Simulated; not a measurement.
No1.75+, configuration [Hg] 5f14 7s2 6p(up 2.25, down 2) (fractional occupations, a model configuration).

Method: scalar-relativistic Kohn-Sham, PBEsol, spin-polarised, spherical densities, point nucleus; computed with a radial shooting solver on a logarithmic mesh with Libxc functionals.

Energy parts (eV):
total: -995441.49
kinetic: 1238859.66
electron-nucleus: -2581823.61
Hartree: 362847.11
exchange-correlation: -15324.65

Orbitals (lengths in bohr, moments of r in powers of bohr):
| orbital | occ. | eigenvalue (eV) | <r^4> | <1/r> | <r^2> |
|---|---|---|---|---|---|
| 1s up | 1 | -150449.9 | 1.094e-07 | 151.4 | 0.0001915 |
| 1s down | 1 | -150449.9 | 1.094e-07 | 151.4 | 0.0001915 |
| 2s up | 1 | -29327.41 | 0.00001418 | 35.67 | 0.002824 |
| 2s down | 1 | -29327.40 | 0.00001418 | 35.67 | 0.002824 |
| 2p up | 3 | -23271.64 | 0.00001474 | 27.62 | 0.002707 |
| 2p down | 3 | -23271.63 | 0.00001474 | 27.62 | 0.002707 |
| 3s up | 1 | -7650.401 | 0.0005002 | 12.95 | 0.01818 |
| 3s down | 1 | -7650.395 | 0.0005002 | 12.95 | 0.01818 |
| 3p up | 3 | -6010.502 | 0.0006592 | 10.75 | 0.02052 |
| 3p down | 3 | -6010.495 | 0.0006592 | 10.75 | 0.02052 |
| 3d up | 5 | -4827.626 | 0.0005180 | 9.831 | 0.01727 |
| 3d down | 5 | -4827.619 | 0.0005180 | 9.831 | 0.01727 |
| 4s up | 1 | -2073.060 | 0.009623 | 5.673 | 0.08217 |
| 4s down | 1 | -2073.049 | 0.009623 | 5.673 | 0.08217 |
| 4p up | 3 | -1540.869 | 0.01433 | 4.812 | 0.09946 |
| 4p down | 3 | -1540.858 | 0.01433 | 4.812 | 0.09946 |
| 4d up | 5 | -1090.156 | 0.01753 | 4.336 | 0.1074 |
| 4d down | 5 | -1090.143 | 0.01753 | 4.336 | 0.1074 |
| 4f up | 7 | -640.0561 | 0.01739 | 3.996 | 0.1006 |
| 4f down | 7 | -640.0445 | 0.01739 | 3.996 | 0.1006 |
| 5s up | 1 | -494.9948 | 0.1533 | 2.638 | 0.3316 |
| 5s down | 1 | -494.9727 | 0.1533 | 2.638 | 0.3316 |
| 5p up | 3 | -323.4376 | 0.2670 | 2.217 | 0.4335 |
| 5p down | 3 | -323.4177 | 0.2670 | 2.217 | 0.4335 |
| 5d up | 5 | -167.7515 | 0.5106 | 1.864 | 0.5831 |
| 5d down | 5 | -167.7212 | 0.5101 | 1.864 | 0.5829 |
| 6s up | 1 | -85.3118 | 3.631 | 1.116 | 1.590 |
| 6s down | 1 | -85.1546 | 3.628 | 1.117 | 1.589 |
| 6p up | 2.25 | -45.7374 | 9.912 | 0.8538 | 2.573 |
| 6p down | 2 | -45.5508 | 9.942 | 0.8537 | 2.575 |
| 5f up | 7 | -26.8749 | 3.328 | 1.303 | 1.266 |
| 5f down | 7 | -26.7825 | 3.320 | 1.304 | 1.264 |
| 7s up | 1 | -17.5466 | 140.7 | 0.4216 | 9.878 |
| 7s down | 1 | -17.5029 | 141.7 | 0.4206 | 9.912 |

The highest occupied level is 7s down at -17.503 eV. Summed over all electrons, <r^2> = 64.31 bohr^2, which gives a Langevin (diamagnetic) susceptibility term of -50.9 x 10^-6 cm^3/mol. The density falls to 0.001 e/bohr^3 at r = 4.39 bohr.

Timing: the calculation behind this needed 0.46 s (wall time) on one thread (processor not recorded).
